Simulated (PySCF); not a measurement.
How PBE and PBE0 compare on the HOMO–LUMO gap of the Kohn–Sham levels of molecules with a metal or metalloid centre.

Values in eV, from PySCF. Where two bases are given, the first is that of PBE. PBE0 is a level with its own limits.

```csv
system,basis,PBE,PBE0,PBE − PBE0
Te(Me)(SH) singlet,def2-TZVP,2.80,4.68,-1.88
B(Cl)2(Br) singlet,def2-TZVP,4.59,6.82,-2.23
Al(Me)(SeH)2 singlet,def2-TZVP,4.49,6.32,-1.83
Si(NH2)(NMe2) singlet,def2-TZVP,4.02,5.91,-1.90
Sn(Cl)(OH) singlet,def2-TZVP,3.56,5.38,-1.82
B(F)2(SeH) singlet,def2-TZVP,5.66,7.75,-2.09
Al(F)2(tBu) singlet,def2-TZVP,4.96,7.00,-2.04
Ge(Br)(Me)2(Et) singlet,def2-SVP,6.10,8.31,-2.21
[OH][Al]([OH])[c]1ccc([SiH3])cc1 singlet,def2-SVP,4.63,6.44,-1.81
Be(OH)(GeH3) singlet,def2-TZVP,5.86,7.72,-1.85
Si(H)(Me)(Et)(OH) singlet,def2-TZVP,6.33,8.57,-2.23
[CH3][Al]([CH3])[CH2]B(O)O singlet,def2-SVP,5.37,7.59,-2.22
Zn(tBu)(GeH3) singlet,def2-SVP,4.36,6.15,-1.79
Se(Cl)(SiH3) singlet,def2-TZVP,2.40,4.52,-2.12
C[SiH2][SiH2][SiH2]C singlet,def2-SVP,5.96,7.85,-1.89
Si(CCH)(F)2(Me) singlet,def2-TZVP,5.99,8.20,-2.21
Si(H)2(OMe)(nBu) singlet,def2-SVP,6.49,8.96,-2.47
Sn(H)(Vi)2(OMe) singlet,def2-SVP,3.75,6.22,-2.46
Se(SeH)(GeH3) singlet,def2-TZVP,3.22,5.19,-1.97
Ge(Cl)2(Br)(OH) singlet,def2-TZVP,4.71,7.04,-2.33
Ga(Cl)3 singlet,def2-TZVP,5.03,7.42,-2.39
Ga(Et)(NH2)2 singlet,def2-TZVP,4.71,6.94,-2.23
Ga(H)2(SiMe3) singlet,def2-TZVP,3.38,5.21,-1.84
In(OH)3(HOMe) singlet,def2-TZVP,4.20,6.83,-2.62
```

The mean difference from PBE0 is -2.10 eV (median -2.10) and the mean absolute one 2.10 eV (median 2.10); PBE lies above in 0 and below in 24 of 24 cases. It is closest for Zn(tBu)(GeH3) singlet (-1.79), [OH][Al]([OH])[c]1ccc([SiH3])cc1 singlet (-1.81), Sn(Cl)(OH) singlet (-1.82) and furthest off for In(OH)3(HOMe) singlet (-2.62), Si(H)2(OMe)(nBu) singlet (-2.47), Sn(H)(Vi)2(OMe) singlet (-2.46).
